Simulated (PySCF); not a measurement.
**How the method moves the HOMO and LUMO of `C=CBP[SiH3]`**

Compound: C2H8BPSi.
Geometry (PBE0-D3(BJ)/def2-SVP, Å), atoms numbered from 1 in this order:
```xyz
13
C2H8BPSi angstrom
C      2.4901    0.4758    0.2692
C      1.7131   -0.5211   -0.1882
B      0.2880   -0.3236   -0.7597
P     -0.7799    1.2136   -0.5253
Si    -2.7671    0.2634   -0.0828
H      3.5212    0.3100    0.5993
H      2.1304    1.5104    0.3113
H      2.1551   -1.5256   -0.2224
H     -0.1779   -1.1523   -1.5109
H     -0.4178    1.6967    0.7642
H     -3.2394   -0.3512   -1.3579
H     -2.7259   -0.7862    0.9807
H     -3.7168    1.3341    0.3439
```

Basis pcSseg-1 throughout (PySCF), one geometry. The structure is a single PBE0-D3(BJ)/def2-SVP conformer in the gas phase; no vibrational or solvent corrections.

How do the orbital energies, the gap and the dipole change with the method?

```tsv
method	kind	HOMO (eV)	LUMO (eV)	gap (eV)	μ (D)	SCF cycles
BLYP	GGA	-5.92	-2.81	3.11	1.27	15
B97-D	GGA	-6.05	-2.84	3.20	1.33	14
OPBE	GGA	-6.11	-2.91	3.21	1.39	15
PBE	GGA	-6.12	-3.01	3.11	1.33	16
KT3	GGA	-6.14	-2.91	3.22	1.31	14
KT2	GGA	-6.14	-2.99	3.15	1.34	15
BP86	GGA	-6.21	-3.09	3.12	1.34	14
LDA	LDA	-6.23	-3.23	2.99	1.33	15
B3LYP	global hybrid	-6.90	-2.29	4.61	1.34	13
B97-2	global hybrid	-6.90	-2.14	4.76	1.40	12
PBE0	global hybrid	-7.13	-2.14	4.99	1.41	12
mPW1PW91	global hybrid	-7.15	-2.14	5.01	1.40	12
BHandHLYP	global hybrid	-7.99	-1.09	6.90	1.42	12
CAM-B3LYP	range-separated hybrid	-8.32	-1.02	7.30	1.36	12
wB97X-D	range-separated hybrid	-8.90	-0.37	8.54	1.42	13
HF	Hartree–Fock	-9.36	1.41	10.77	1.57	11
LC-wPBE	range-separated hybrid	-9.66	0.00	9.66	1.45	13
```

The HOMO spans 3.74 eV, from BLYP down to LC-wPBE, and the gap runs from 2.99 eV (LDA) to 10.77 eV (HF). Over the methods BLYP (0 %), B97-D (0 %), OPBE (0 %), PBE (0 %), KT3 (0 %), KT2 (0 %), BP86 (0 %), LDA (0 %), B3LYP (20 %), B97-2 (21 %), PBE0 (25 %), mPW1PW91 (25 %), BHandHLYP (50 %), HF (100 %), a straight line through the gap against the share of exact exchange rises by 0.76 eV for each 10 % (correlation coefficient 1.000). The dipole ranges from 1.27 D (BLYP) to 1.57 D (HF). This basis has no diffuse functions.

Run times: 17 timed runs behind this (inputs of 13 atoms) needed 4.9 to 19 s of wall time each (median 13 s), on one thread of Arm Neoverse V2. For example: HF/pcSseg-1 NMR shielding, 4.9 s; BHandHLYP/pcSseg-1 NMR shielding, 9.4 s; LDA/pcSseg-1 NMR shielding, 11 s; KT3/pcSseg-1 NMR shielding, 14 s; KT2/pcSseg-1 NMR shielding, 14 s; LC-wPBE/pcSseg-1 NMR shielding, 19 s. The times give a sense of scale, and aren't a controlled comparison. The hosts were shared with other jobs.
